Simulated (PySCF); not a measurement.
C4H5ClSi. Atoms are numbered in the order given.

```xyz
11

Cl     0.1193    -2.3493     0.0000
C      0.0597    -0.6045     0.0000
C      1.1454     0.1959     0.0000
Si     0.4874     1.9538     0.0000
C     -1.3053     1.3765     0.0000
C     -1.2883     0.0275     0.0000
H      2.1626    -0.1952     0.0000
H      0.8641     2.7389    -1.2110
H      0.8641     2.7389     1.2110
H     -2.2368     1.9458     0.0000
H     -2.1734    -0.6154     0.0000
```

Geometry optimised at B3LYP-D3(BJ)/def2-SVP.

Level of theory: PBE/def2-TZVP in PySCF.

ESP charges are fitted to the potential on shells at 1.4 to 2.0 van der Waals radii. Atomic charges (e):

```tsv
atom	IAO	ESP fit	meta-Löwdin	Mulliken
Cl1	-0.02	___	-0.04	-0.10
C2	0.00	0.08	0.02	0.13
C3	-0.46	___	-0.38	-0.25
Si4	0.74	___	0.58	0.23
C5	-0.42	-0.32	-0.34	-0.20
C6	-0.14	-0.05	-0.10	-0.15
H7	0.17	___	0.14	0.13
H8	-0.10	-0.06	-0.07	-0.02
H9	-0.10	-0.06	-0.07	-0.02
H10	0.17	___	0.14	0.12
H11	0.16	0.12	0.13	0.12
```

Q: What belongs in the gaps? (An estimate is asked for; the answer gives what the named calculation found.)

A: 
- Cl1, ESP fit: -0.09
- C3, ESP fit: -0.33
- Si4, ESP fit: 0.35
- H7, ESP fit: 0.17
- H10, ESP fit: 0.17

Computed Mayer and Wiberg (Löwdin basis) orders of the bonds:
```tsv
bond	Mayer	Wiberg
Cl1–C2	1.03	1.67
C2–C3	1.76	1.93
C3–Si4	0.99	1.08
Si4–C5	0.99	1.08
C2–C6	1.04	1.21
C5–C6	1.87	1.99
C3–H7	0.93	0.85
Si4–H8	0.92	0.91
Si4–H9	0.92	0.91
C5–H10	0.93	0.86
C6–H11	0.94	0.83
```
